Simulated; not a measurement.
Reaction (hydrogenolysis of the Sb–N bond): `[CH3][Sb]([NH2])[SiH3]` + H₂ → `[CH3][SbH][SiH3]` + NH₃

Calculated with an electronic-structure code (gas phase, PBE0-D4/def2-TZVP geometries, no zero-point term in ΔE). CCSD(T)/CBS is the MP2 limit (def2-TZVPP, def2-QZVPP) plus CCSD(T) − MP2 in def2-TZVPP, frozen cores. This one scheme is used for every species. Functionals use def2-TZVPP. B3LYP here is the variant with VWN-RPA as its local correlation; programs differ in this. def2 core potentials past Kr. For Sb outer-core shells are correlated without core-valence functions, which leaves a few kJ/mol of doubt a bond. One conformer a species, not always the lowest.

Problem. Is it downhill or uphill in electronic energy at CCSD(T)/CBS, and by how much? (An estimate is asked.)

Solution. The program gave: Downhill: ΔE = -0.40 eV.

Problem. What do these levels give: PBE-D4, r2SCAN-D4, PBE0-D4, B3LYP-D4, ωB97M-V, B3LYP, SCS-MP2/def2-TZVPP, CCSD(T)/def2-TZVPP, HF/def2-QZVPP, MP2/def2-QZVPP, HF/CBS(def2), CCSD/CBS(def2)? (An estimate is asked.)

Solution. Computed: PBE-D4 -0.38, r2SCAN-D4 -0.40, PBE0-D4 -0.47, B3LYP-D4 -0.40, ωB97M-V -0.44, B3LYP -0.50, SCS-MP2/def2-TZVPP -0.41, CCSD(T)/def2-TZVPP -0.45, HF/def2-QZVPP -0.66, MP2/def2-QZVPP -0.35, HF/CBS(def2) -0.65, CCSD/CBS(def2) -0.46 eV.

Largest T1 diagnostic among the species: 0.013.

From PBE to PBE0 (25 % exact exchange), in def2-TZVPP and without D4, ΔE moves by −0.08 eV. The D4 term adds +0.10 eV with B3LYP and +0.05 eV with PBE0; it sums over pairs of atoms, weighted by their polarisabilities, and B3LYP, whose exchange is more repulsive, gets the larger term. In def2-TZVPP, CCSD(T) changes the Hartree–Fock value by +0.22 eV (the triples alone add +0.06 eV) and MP2 changes it by +0.29 eV.

Wall-clock times of runs on species here (2 to 12 atoms): B97M-V/def2-TZVPP single point (3 runs), 0.15 to 7.5 s each; B3LYP-D4/def2-TZVPP single point (4 runs), 0.1 to 6 s each; PBE0-D4/def2-TZVP vibrational analysis (3 runs), 0.15 to 87 s each; CCSD(T)/def2-TZVPP single point (4 runs), 0.1 s to 4.8 min each. They ran on 2 to 4 threads of various AMD EPYC and Arm Neoverse processors (where recorded). Some hosts were shared, so the times are rough. The program was a development build.
